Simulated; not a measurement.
```yaml
crystal:
  periodic: [false, false, false]
  atoms:
    - {symbol: Zn, position_ang: [-0.266962, -0.406026, 0.713763]}
    - {symbol: C, position_ang: [-0.308750, -0.413269, 2.719392]}
    - {symbol: H, position_ang: [-0.705786, 0.469592, 3.076589]}
    - {symbol: H, position_ang: [0.755143, -0.482290, 3.107287]}
    - {symbol: H, position_ang: [-0.888972, -1.241509, 3.041259]}
    - {symbol: C, position_ang: [-0.286561, -0.336569, -1.294580]}
    - {symbol: C, position_ang: [0.551338, 0.760015, -1.863854]}
    - {symbol: H, position_ang: [-1.343615, -0.342544, -1.592677]}
    - {symbol: H, position_ang: [0.123155, -1.366620, -1.604512]}
    - {symbol: H, position_ang: [0.517655, 0.735588, -2.963256]}
    - {symbol: H, position_ang: [0.148595, 1.780610, -1.599026]}
    - {symbol: H, position_ang: [1.598835, 0.765368, -1.589519]}
basis:
  gaussian: {orbitals: def2-mTZVPP, fitting: {mean_field: def2-universal-jkfit}}
hamiltonian: {xc: {name: wB97M-V}}
scf: {omitted_lower_state_checks: [starts]}
output: {forces: true}
```

```sh
$ dft run in.yaml --threads 4 --pin off --events-out ev --progress --plain --max-ram 3916MiB
```

It prints (some lines left out):

```
Functional definition: wB97M-V
633 factors; integrals over basis functions are off by at most 2.5e-1 eV
633 factors; integrals over basis functions are off by at most 3.5e-7 eV
mean field evaluation 1: about -51650.6238 eV, gradient 5.8e1 eV
mean field evaluation 2: about -51651.5813 eV, gradient 6.5e1 eV
mean field evaluation 4: about -51656.9799 eV, gradient 1.4e0 eV
mean field evaluation 8: about -51656.9925 eV, gradient 3.1e-2 eV
mean field -51656.99252781 eV, -1898.3594610299 hartree, gradient 4.5e-5 eV, S^2 0.000000; 0 other end points of the search recorded, 0 dependent functions left out
reference -51656.99257738 eV, -1898.3594628516 hartree; 28, 28 occupied and 102, 102 virtual orbitals, 633 factors
Total energy: -51656.99257738 eV, -1898.3594628516 hartree
Atom 0 at    -0.266962    -0.406026     0.713763 Å, force    -0.105987     0.158825     0.103142 eV/Å
Atom 1 at    -0.308750    -0.413269     2.719392 Å, force     2.710747    -1.076960    -1.624537 eV/Å
Atom 2 at    -0.705786     0.469592     3.076589 Å, force    -0.998437     1.952470     0.828610 eV/Å
Atom 3 at     0.755143    -0.482290     3.107287 Å, force    -1.234078    -0.126777    -0.335802 eV/Å
Atom 4 at    -0.888972    -1.241509     3.041259 Å, force    -0.438561    -0.818948     0.531015 eV/Å
Atom 5 at    -0.286561    -0.336569    -1.294580 Å, force     0.254493    -2.532291     1.278311 eV/Å
Atom 6 at     0.551338     0.760015    -1.863854 Å, force    -0.679710     1.898759    -1.039312 eV/Å
Atom 7 at    -1.343615    -0.342544    -1.592677 Å, force     0.305806     0.273714    -0.219742 eV/Å
Atom 8 at     0.123155    -1.366620    -1.604512 Å, force    -0.563870     1.377685     0.242479 eV/Å
Atom 9 at     0.517655     0.735588    -2.963256 Å, force     0.153659     0.049810     0.091496 eV/Å
Atom 10 at     0.148595     1.780610    -1.599026 Å, force     0.391008    -0.915308    -0.122073 eV/Å
Atom 11 at     1.598835     0.765368    -1.589519 Å, force     0.204930    -0.240980     0.266412 eV/Å
Dipole moment:    -0.000716    -0.026891    -0.023153 e Å
Checks for a lower state left out: starts
```

Run time 5.5 s (4 threads of Arm Neoverse V1 on a shared host).
